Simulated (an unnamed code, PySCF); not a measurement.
Al(Cl)3(NH3) (AlCl₃H₃N), SMILES N.[Cl][Al]([Cl])[Cl] (of its parts, which are bonded in the computed structure), neutral, multiplicity 1.

Coordinates come from a B3LYP-D3(BJ)/def2-SVP optimisation. The isomer is the one that the SMILES or the coordinates give; other isomers of the formula were not compared.

Vertical ionisation energy (IE) and electron affinity (EA) in eV. Rows of orbital energies are one-electron estimates. Where ΔSCF, EOM or ADC give a negative EA the extra electron is unbound and the value depends on the basis.

```csv
level,IE,EA
"−ε(HOMO), −ε(LUMO), PBE0/def2-TZVP (PySCF)",8.53,0.50
"−ε(HOMO), −ε(LUMO), PBE/def2-TZVP (PySCF)",7.11,1.32
"ΔSCF, CAM-B3LYP/def2-SVPD (unnamed code), final states of multiplicity 2 and 2",10.94,-0.31
"ΔSCF, PBE/def2-SVPD (unnamed code), final states of multiplicity 2 and 2",10.05,-0.10
```

Task: What vertical singlet–triplet gap does ΔSCF give with CAM-B3LYP/def2-SVPD (unnamed code) and with PBE/def2-SVPD (unnamed code)? (Estimate from the structure and the level; the computed values follow.)

Result: 7.34 and 6.13 eV (triplet above singlet where positive).
